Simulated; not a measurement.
The numbers below are computed, except where a source is named.
Ionisation ladder of plutonium, from Pu66+ to Pu87+. Each ion is in the ground configuration listed by NIST, and IE = E(next ion) - E(this ion). Level of theory: scalar-relativistic Kohn-Sham, exchange-only LDA, spin-polarised, spherical densities, point nucleus; open shells are filled with parallel spins first (spin-orbit coupling, left out, can overturn this in heavy ions) (a radial shooting solver on a logarithmic mesh with Libxc functionals).

| species | configuration | IE, Delta-SCF (eV) | -e(HOMO) (eV) | HOMO | IE, NIST (eV) | kind | error (eV) |
|---|---|---|---|---|---|---|---|
| Pu66+ | [Ar] 3d10 | 7910.1 | 7828.7 | 3d | 7830 | theory | +80.1 |
| Pu67+ | [Ar] 3d9 | 8084.2 | 8002.3 | 3d down | 7990 | theory | +94.2 |
| Pu68+ | [Ar] 3d8 | 8259.1 | 8176.8 | 3d down | 8170 | theory | +89.1 |
| Pu69+ | [Ar] 3d7 | 8434.8 | 8352.2 | 3d down | 8360 | theory | +74.8 |
| Pu70+ | [Ar] 3d6 | 8610.9 | 8528.1 | 3d down | 8540 | theory | +70.9 |
| Pu71+ | [Ar] 3d5 | 8837.6 | 8752.0 | 3d up | 8710 | theory | +127.6 |
| Pu72+ | [Ar] 3d4 | 9019.9 | 8933.8 | 3d up | 9130 | theory | -110.1 |
| Pu73+ | [Ar] 3d3 | 9203.0 | 9116.5 | 3d up | 9310 | theory | -107.0 |
| Pu74+ | [Ar] 3d2 | 9386.8 | 9300.0 | 3d up | 9520 | theory | -133.2 |
| Pu75+ | [Ar] 3d1 | 9571.0 | 9484.1 | 3d up | 9700 | theory | -129.0 |
| Pu76+ | [Ar] | 10526.8 | 10452.6 | 3p | 10230 | theory | +296.8 |
| Pu77+ | [Ne] 3s2 3p5 | 10690.2 | 10616.4 | 3p down | 10390 | theory | +300.2 |
| Pu78+ | [Ne] 3s2 3p4 | 10850.9 | 10778.4 | 3p down | 10570 | theory | +280.9 |
| Pu79+ | [Ne] 3s2 3p3 | 11060.9 | 10984.0 | 3p up | 10730 | theory | +330.9 |
| Pu80+ | [Ne] 3s2 3p2 | 11227.3 | 11150.8 | 3p up | 12060 | theory | -832.7 |
| Pu81+ | [Ne] 3s2 3p1 | 11391.1 | 11315.8 | 3p up | 12260 | theory | -868.9 |
| Pu82+ | [Ne] 3s2 | 12707.4 | 12637.6 | 3s | 12660 | theory | +47.4 |
| Pu83+ | [Ne] 3s1 | 12892.4 | 12821.5 | 3s up | 12840 | theory | +52.4 |
| Pu84+ | [Ne] | 27605 | 27399 | 2p | 26480 | theory | +1124.7 |
| Pu85+ | [He] 2s2 2p5 | 28046 | 27842 | 2p down | 26920 | theory | +1126.2 |
| Pu86+ | [He] 2s2 2p4 | 28479 | 28279 | 2p down | 27400 | theory | +1078.7 |
| Pu87+ | [He] 2s2 2p3 | 29064 | 28850 | 2p up | 27840 | theory | +1224.5 |

Reference values: NIST Atomic Spectra Database (exp. = measured, semi-emp. = semi-empirical, theory = theoretical value adopted there). The ionisation energy per charge of the ion left behind rises most, in proportion, at Pu84+ ([Ne]), from 153.48 to 324.76 eV. Open shells are spherical and high-spin; term and fine-structure splittings are not resolved. Spin-orbit splitting is averaged out at the scalar-relativistic level.

Cost: 23 timed runs behind this needed 0.07 to 0.16 s of wall time each (median 0.13 s), on one thread (processor not recorded).
